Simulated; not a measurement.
Reactions of `C[SiH](N)NC#N`.

Program: an electronic-structure code. Geometries: PBE0-D4/def2-TZVP. ΔE: electronic, gas phase. CCSD(T)/CBS is the MP2 limit (def2-TZVPP, def2-QZVPP) plus CCSD(T) − MP2 in def2-TZVPP, frozen cores. This one scheme is used for every species. def2 core potentials past Kr. For Br, Sn outer-core shells are correlated without core-valence functions, which leaves a few kJ/mol of doubt a bond. Scalar relativity is left out up to krypton. Each species was taken in one conformer, which may not be the lowest.

```json
{"reaction": "`C[SiH](N)NC#N` + ethanol → `CCOC#N` + `C[SiH](N)N`", "CCSD(T)/CBS(def2) (kcal/mol)": "?"}
{"reaction": "`C[SiH](N)NC#N` + HBr → `C[SiH](N)Br` + `N#CN`", "CCSD(T)/CBS(def2) (kcal/mol)": "-8.5"}
{"reaction": "`C[SiH](N)NC#N` + `O[SiH2][AlH2]` → `C[SiH](N)[AlH2]` + `N#CN[SiH2]O`", "CCSD(T)/CBS(def2) (kcal/mol)": "?"}
{"reaction": "`C[SiH](N)NC#N` + `[CH3][SnH3]` → `[CH3][SnH2][C]#N` + `C[SiH](N)N`", "CCSD(T)/CBS(def2) (kcal/mol)": "-17.2"}
{"reaction": "`C[SiH](N)NC#N` + `O[SiH2][AlH][Cl]` → `C[SiH](N)[AlH][Cl]` + `N#CN[SiH2]O`", "CCSD(T)/CBS(def2) (kcal/mol)": "2.1"}
{"reaction": "`C[SiH](N)NC#N` + silanol → `C[SiH](N)O[SiH3]` + `N#CN`", "CCSD(T)/CBS(def2) (kcal/mol)": "-12.3"}
```

(1) Fill in the missing values. (Best estimate.)

Largest T1 diagnostic: 0.014, for `N#CN`.

Results:

(1) Computed: `C[SiH](N)NC#N` + ethanol → `CCOC#N` + `C[SiH](N)N`: +9.0 kcal/mol; `C[SiH](N)NC#N` + `O[SiH2][AlH2]` → `C[SiH](N)[AlH2]` + `N#CN[SiH2]O`: +2.8 kcal/mol.

Wall-clock times of runs on species here (2 to 14 atoms): PBE0-D4/def2-TZVPP single point (16 runs), 0.5 to 4.2 s each on 2 to 4 threads, plus one NVIDIA H100 GPU for one of the runs; PBE0-D4/def2-TZVP vibrational analysis (12 runs), 3.5 s to 2.4 min each on 2 to 4 threads. They ran on various AMD EPYC, Arm Neoverse and Intel Xeon processors (where recorded). Some hosts and some GPUs were shared, and the program was a development build.
